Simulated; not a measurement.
Someone proposes this structure and relaxes it. H5O2Si2 (charge -1), drawn as O[SiH](O)[SiH2-].

```xyz
9

O     -1.0075    -1.5219    -0.4521
Si     1.6577    -0.0447     0.6495
O     -0.7263     1.1734    -1.1679
Si    -0.5035     0.0269     0.0893
H     -0.9540    -2.0976     0.3519
H      2.0871     1.2859     1.1046
H      2.4511    -0.4416    -0.5231
H     -1.7055     1.1967    -1.3138
H     -1.2991     0.4228     1.2615
```
Charge -1, spin multiplicity 1.

Calculation: PBE0/def2-TZVPD, restricted.

After 23 energy evaluations the energy has fallen by 15.8 kcal/mol and the intended bonds are there. The end point (C1): minimum.

Final geometry:
```xyz
9

O     -1.2683    -1.3394    -0.1529
Si     1.7777    -0.3396     0.7458
O     -0.7958     1.0367    -1.2023
Si    -0.4343     0.1063     0.1569
H     -0.7008    -2.0823     0.0646
H      2.0372     1.0742     1.2714
H      2.3478    -0.1124    -0.6563
H     -1.7048     0.9168    -1.4878
H     -1.2587     0.7397     1.2605
```

Another start of this set ends 28.5 kcal/mol lower at this level ([O-][SiH2]O[SiH3]; Cs). Bonds are judged by distance (1.2 times the sum of covalent radii, 1.32 for bridging hydrogen, 1.5 where pieces are held stiffly; atoms across a flat four-ring of two O, N, S or halogen bridges, and doubly bridged s-block atoms, are not joined).
